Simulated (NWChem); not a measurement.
System: C2H5Ag; SMILES of its parts C=C.[AgH]

Here is an NWChem input.

```
start job
memory heap 200 mb stack 900 mb global 1100 mb
geometry units angstroms noautoz
  Ag     0.000000     0.000000     0.561636
  H      0.000000     0.000000     2.201299
  C      0.000000    -0.676149    -1.714776
  C      0.000000     0.676149    -1.714776
  H      0.931831    -1.247630    -1.769591
  H     -0.931831    -1.247630    -1.769591
  H     -0.931831     1.247630    -1.769591
  H      0.931831     1.247630    -1.769591
end
basis spherical
  * library def2-svp
end
ecp
  Ag library def2-ecp
end
dft
  xc mn15
  grid xcoarse
  iterations 150
  mulliken
end
task dft gradient
```

Output (shortened):

```
             Northwest Computational Chemistry Package (NWChem) 7.3.0
             --------------------------------------------------------

 C2V symmetry detected

                             Geometry "geometry" -> ""
                             -------------------------

 Output coordinates in angstroms (scale by  1.889725989 to convert to a.u.)

  No.       Tag          Charge          X              Y              Z
 ---- ---------------- ---------- -------------- -------------- --------------
    1 Ag                  47.0000     0.00000000     0.00000000     0.54690920
    2 H                    1.0000     0.00000000     0.00000000     2.18657220
    3 C                    6.0000     0.00000000    -0.67614900    -1.72950280
    4 C                    6.0000     0.00000000     0.67614900    -1.72950280
    5 H                    1.0000     0.93183100    -1.24763000    -1.78431780
    6 H                    1.0000    -0.93183100    -1.24763000    -1.78431780
    7 H                    1.0000    -0.93183100     1.24763000    -1.78431780
    8 H                    1.0000     0.93183100     1.24763000    -1.78431780

 Effective nuclear repulsion energy (a.u.)     211.3928837921

      Symmetry information
      --------------------

 Group name             C2v
 Group number             16
 Group order               4
 No. of unique centers     4

                                 NWChem DFT Module
                                 -----------------

 Summary of "ao basis" -> "ao basis" (spherical)
 ------------------------------------------------------------------------------
       Tag                 Description            Shells   Functions and Types
 ---------------- ------------------------------  ------  ---------------------
 Ag                         def2-svp                11       31   5s3p2d1f
 H                          def2-svp                 3        5   2s1p
 C                          def2-svp                 6       14   3s2p1d

      Symmetry analysis of basis
      --------------------------

        a1         32
        a2         12
        b1         17
        b2         23

            General Information
            -------------------
          SCF calculation type: DFT
          Wavefunction type:  closed shell.
          No. of atoms     :     8
          No. of electrons :    36
           Alpha electrons :    18
            Beta electrons :    18
          Charge           :     0
          Spin multiplicity:     1
          Use of symmetry is: on ; symmetry adaption is: on
          Maximum number of iterations: 150
          AO basis - number of functions:    84
                     number of shells:    38
          Convergence on energy requested:  1.00D-06
          Convergence on density requested:  1.00D-05
          Convergence on gradient requested:  5.00D-04

              XC Information
              --------------
                         MN15 Method XC Functional
                     Hartree-Fock (Exact) Exchange  0.440
                          MN15 Exchange Functional  1.000
                        MN15 Correlation Potential  1.000

             Grid Information
             ----------------
          Grid used for XC integration:  xcoarse
          Radial quadrature: Mura-Knowles
          Angular quadrature: Lebedev.
          Tag              B.-S. Rad. Rad. Pts. Rad. Cut. Ang. Pts.
          ---              ---------- --------- --------- ---------
          Ag                  1.60       84           8.0       194
          H                   0.35       21          10.0       194
          C                   0.70       21          10.0       194
          Grid pruning is: on
          Number of quadrature shells:   147
          Spatial weights used:  Erf1

      Superposition of Atomic Density Guess
      -------------------------------------

 Sum of atomic energies:        -245.40255609

      Non-variational initial energy
      ------------------------------

 Total energy =    -224.930753
 1-e energy   =    -572.643388
 2-e energy   =     241.371065
 HOMO         =      -0.347506
 LUMO         =      -0.044796

      Symmetry analysis of molecular orbitals - initial
      -------------------------------------------------

  Numbering of irreducible representations:

     1 a1          2 a2          3 b1          4 b2

  Orbital symmetries:

     1 a1          2 b2          3 a1          4 a1          5 b2
     6 b1          7 a1          8 b2          9 a1         10 b1
    11 b2         12 a2         13 a1         14 b1         15 a1
    16 a1         17 a2         18 a1         19 b2         20 a1
    21 b1         22 b2         23 a1         24 a1         25 b1
    26 b2         27 a2         28 a1

     ---------------------------------------------
      Total Density - Mulliken Population Analysis
     ---------------------------------------------

[...]

                         DFT ENERGY GRADIENTS

    atom               coordinates                        gradient
                 x          y          z           x          y          z
   1 Ag      0.000000   0.000000   1.033509    0.000000   0.000000  -0.000288
   2 H       0.000000   0.000000   4.132022    0.000000   0.000000  -0.004086
   3 C       0.000000  -1.277736  -3.268286    0.000000  -0.000038   0.003179
   4 C       0.000000   1.277736  -3.268286    0.000000   0.000038   0.003179
   5 H       1.760905  -2.357679  -3.371872    0.001385  -0.001048  -0.000496
   6 H      -1.760905  -2.357679  -3.371872   -0.001385  -0.001048  -0.000496
   7 H      -1.760905   2.357679  -3.371872   -0.001385   0.001048  -0.000496
   8 H       1.760905   2.357679  -3.371872    0.001385   0.001048  -0.000496
```

Level: MN15/def2-SVP with def2 effective core potentials on Ag. Coordinates come from a PBE0/def2-SVP optimisation. def2 effective core potentials on Ag; no spin-orbit coupling.
